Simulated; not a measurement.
Computed with an electronic-structure code on PBE0-D4/def2-TZVP structures; ΔE is electronic, products minus reactants. CBS: MP2 limit from def2 TZ/QZ plus the TZ coupled-cluster correction, frozen cores. This one scheme is used for every species. DFT in def2-TZVPP. Each species was taken in one conformer, which may not be the lowest.

Consider the ligand exchange at a B–C bond: `OBC#CO` + CH₃OH → `COBO` + `C#CO`.

CCSD(T)/CBS gives -19.0 kcal/mol.

Problem. Another level gave -17.6 kcal/mol. Which?
A. BLYP-D4/def2-TZVPP
B. PBE-D4/def2-TZVPP
C. CAM-B3LYP/def2-TZVPP
D. SCS-MP2/def2-TZVPP

Solution. A. BLYP-D4 -17.6, SCS-MP2/def2-TZVPP -19.3, PBE-D4 -16.2, CAM-B3LYP -20.3 kcal/mol.

Largest T1 diagnostic among the species: 0.015.

From BLYP to BHLYP (50 % exact exchange), in def2-TZVPP and without D4, ΔE moves by −2.5 kcal/mol. At CCSD(T), def2-SVP lies −3.4 kcal/mol from the extrapolated value and def2-TZVPP −0.3 kcal/mol.

CCSD(T)/CBS has its own doubt, a few kJ/mol and more with outer-core shells, so smaller differences from it don't rank the levels.

Wall-clock times of runs on species here: PBE0-D4/def2-TZVP vibrational analysis (4 runs), 10 s to 1.8 min each. They ran on 2 to 4 threads of Arm Neoverse V1 or Arm Neoverse V2 (where recorded). Some shared hosts; development build.
